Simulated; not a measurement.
Reaction (cleavage of the Si–Ga bond): `[SiH3][GaH][SH]` + `N=CS` → `[SiH3]/N=C\S` + `[SH][GaH2]`

Computed with an electronic-structure code on PBE0-D4/def2-TZVP structures; ΔE is electronic, products minus reactants. CBS: MP2 limit from def2 TZ/QZ plus the TZ coupled-cluster correction, frozen cores. This one scheme is used for every species. Functionals use def2-TZVPP. For Ga outer-core shells are correlated without core-valence functions, which leaves a few kJ/mol of doubt a bond. Scalar relativity is left out up to krypton. One conformer a species, not always the lowest.

| level | ΔE (kJ/mol) | difference from CCSD(T)/CBS |
| --- | --- | --- |
| PBE0-D4 | -7.1 | 6.0 |
| ωB97M-V | -16.3 | -3.2 |
| PBE | -4.0 | 9.1 |
| r2SCAN | -15.5 | -2.4 |
| PBE0 | -5.8 | 7.3 |
| MP2/def2-TZVPP | -21.6 | -8.5 |
| CCSD(T)/def2-TZVPP | -13.0 | 0.1 |
| HF/def2-QZVPP | -26.7 | -13.6 |
| MP2/def2-QZVPP | -22.3 | -9.2 |
| CCSD/CBS(def2) | -12.7 | 0.4 |
| CCSD(T)/CBS | -13.1 | 0 |

Largest T1 diagnostic among the species: 0.015.

In def2-TZVPP, CCSD(T) changes the Hartree–Fock value by +11.7 kJ/mol (the triples alone add −0.4 kJ/mol) and MP2 changes it by +3.2 kJ/mol.

CCSD(T)/CBS has its own doubt, a few kJ/mol and more with outer-core shells, so smaller differences from it don't rank the levels.

Wall times of runs on species here (5 to 9 atoms): PBE0-D4/def2-TZVPP single point (4 runs), 1.2 to 4 s each; PBE0-D4/def2-TZVP vibrational analysis (3 runs), 30 s to 2.4 min each. They ran on 2 threads of various AMD EPYC, Arm Neoverse and Intel Xeon processors (where recorded). Some hosts were shared, and the program was a development build.
